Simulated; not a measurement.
Ionisation ladder of berkelium, from Bk LVI to Bk LIX. Each ion is in the ground configuration listed by NIST, and IE = E(next ion) - E(this ion). Method: scalar-relativistic Kohn-Sham, BLYP, spin-polarised, spherical densities, finite nucleus; open shells are filled with parallel spins first (spin-orbit coupling, left out, can overturn this in heavy ions); Fermi nuclear charge, rms radius 5.82 fm (estimated from 0.836 A^(1/3) + 0.57 fm); computed with a radial shooting solver on a logarithmic mesh with Libxc functionals.

\begin{tabular}{lrrrrrrrrr}
species & configuration & E (hartree) & IE, Delta-SCF (eV) & -e(HOMO) (eV) & HOMO & <r> HOMO (bohr) & IE, NIST (eV) & kind & error (eV) \\ \hline
Bk LVI & [Kr] 4d6 & -29777.5319 & 3420.0 & 3384.0 & 4d down & 0.288 & 3393 & theory & +27.0 \\
Bk LVII & [Kr] 4d5 & -29651.8487 & 3517.8 & 3480.7 & 4d up & 0.287 & 3469 & theory & +48.8 \\
Bk LVIII & [Kr] 4d4 & -29522.5724 & 3597.4 & 3560.1 & 4d up & 0.285 & 3630 & theory & -32.6 \\
Bk LIX & [Kr] 4d3 & -29390.3707 & 3677.3 & 3639.9 & 4d up & 0.284 & 3709 & theory & -31.7 \\
\end{tabular}

Reference values: NIST Atomic Spectra Database (exp. = measured, semi-emp. = semi-empirical, theory = theoretical value adopted there). The ionisation energy per charge of the ion left behind rises most, in proportion, at Bk LVII ([Kr] 4d5), from 61.072 to 61.716 eV. Open shells are spherical and high-spin; term and fine-structure splittings are not resolved. Spin-orbit splitting is averaged out at the scalar-relativistic level.

Run times: 5 timed runs behind this took 0.25 to 5.5 s of wall time each (median 0.27 s), on one thread (processor not recorded).
